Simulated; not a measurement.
Two isomers of CH8FNSi2: A = `C[SiH](F)N[SiH3]`, B = `F[SiH2]NC[SiH3]`.

Calculated with an electronic-structure code (gas phase, PBE0-D4/def2-TZVP geometries, no zero-point term in ΔE). CBS: MP2 limit from def2 TZ/QZ plus the TZ coupled-cluster correction, frozen cores. Functionals use def2-TZVPP. B3LYP here is the variant with VWN-RPA as its local correlation; programs differ in this. One conformer a species, not always the lowest.

(1) Which isomer does CCSD(T)/CBS put lower? Give the gap. (Best estimate.)

(2) Give E(B) − E(A) in kcal/mol with B2PLYP, CCSD/def2-TZVPP, B3LYP, B3LYP-D4, PBE-D4, MP2/def2-TZVPP, CCSD(T)/def2-TZVPP. (Best estimate.)

Largest T1 diagnostic: 0.011.

## Answers

(1) The calculation gave: A, by 39.0 kcal/mol.

(2) The program gave: B2PLYP 38.9, CCSD/def2-TZVPP 38.9, B3LYP 38.0, B3LYP-D4 37.8, PBE-D4 35.8, MP2/def2-TZVPP 39.9, CCSD(T)/def2-TZVPP 38.6. None reverses the order clearly.

From PBE to PBE0 (25 % exact exchange), in def2-TZVPP and without D4, E(B) − E(A) moves by +1.4 kcal/mol.

Wall-clock times of runs on species here (13 atoms): PBE-D4/def2-TZVPP single point (2 runs), 1.6 to 2.5 s each; CCSD(T)/def2-TZVPP single point (2 runs), 86 s to 3.6 min each. They ran on 4 threads of Arm Neoverse V2 or Intel Xeon 6975P-C. The hosts were shared with other jobs. The program was a development build.
